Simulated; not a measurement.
Results of a calculation; reference values are marked as such.
Es13+, 86 electrons, occupied as [Hg] 5f4 6p2 (the NIST ground configuration). Level of theory: Dirac Kohn-Sham, relativistic LDA (MacDonald-Vosko exchange, VWN5 correlation), spin-unpolarised, spherical densities, finite nucleus; open shells fill j = l - 1/2 first; Fermi nuclear charge, rms radius 5.85 fm (estimated from 0.836 A^(1/3) + 0.57 fm) (a radial shooting solver on a logarithmic mesh with Libxc functionals).

Unscreened Slater integrals over Kohn-Sham orbitals (cm^-1). Large and small components are both included. Empty in this configuration: 5f7/2.

| integral | value |
|---|---|
| F0(5f5/2,5f5/2) | 223960 |
| F2(5f5/2,5f5/2) | 116060 |
| F4(5f5/2,5f5/2) | 77924 |
| F0(5f5/2,6p1/2) | 184610 |
| G2(5f5/2,6p1/2) | 50659 |
| F0(5f5/2,6s1/2) | 191630 |
| G3(5f5/2,6s1/2) | 51087 |
| F0(5f5/2,5d5/2) | 241710 |
| F2(5f5/2,5d5/2) | 123820 |
| F4(5f5/2,5d5/2) | 83021 |
| G1(5f5/2,5d5/2) | 153250 |
| G3(5f5/2,5d5/2) | 96673 |
| G5(5f5/2,5d5/2) | 69781 |
| F0(5f5/2,5f7/2) | 222380 |
| F2(5f5/2,5f7/2) | 115290 |
| F4(5f5/2,5f7/2) | 77407 |
| G2(5f5/2,5f7/2) | 115070 |
| G4(5f5/2,5f7/2) | 77283 |
| G6(5f5/2,5f7/2) | 57610 |
| F0(6p1/2,6p1/2) | 165240 |
| F0(6p1/2,6s1/2) | 169540 |
| G1(6p1/2,6s1/2) | 118210 |
| F0(6p1/2,5d5/2) | 192780 |
| G3(6p1/2,5d5/2) | 27845 |
| F0(6p1/2,5f7/2) | 183870 |
| G4(6p1/2,5f7/2) | 40660 |
| F0(6s1/2,6s1/2) | 174360 |
| F0(6s1/2,5d5/2) | 200910 |
| G2(6s1/2,5d5/2) | 36946 |
| F0(6s1/2,5f7/2) | 190790 |
| G3(6s1/2,5f7/2) | 52397 |
| F0(5d5/2,5d5/2) | 265260 |
| F2(5d5/2,5d5/2) | 140700 |
| F4(5d5/2,5d5/2) | 96498 |
| F0(5d5/2,5f7/2) | 239650 |
| F2(5d5/2,5f7/2) | 122320 |
| F4(5d5/2,5f7/2) | 81852 |
| G1(5d5/2,5f7/2) | 151030 |
| G3(5d5/2,5f7/2) | 95184 |
| G5(5d5/2,5f7/2) | 68697 |
| F0(5f7/2,5f7/2) | 220840 |
| F2(5f7/2,5f7/2) | 114580 |
| F4(5f7/2,5f7/2) | 76956 |
| F6(5f7/2,5f7/2) | 57368 |

The run behind this took 0.2 s on one thread (processor not recorded).
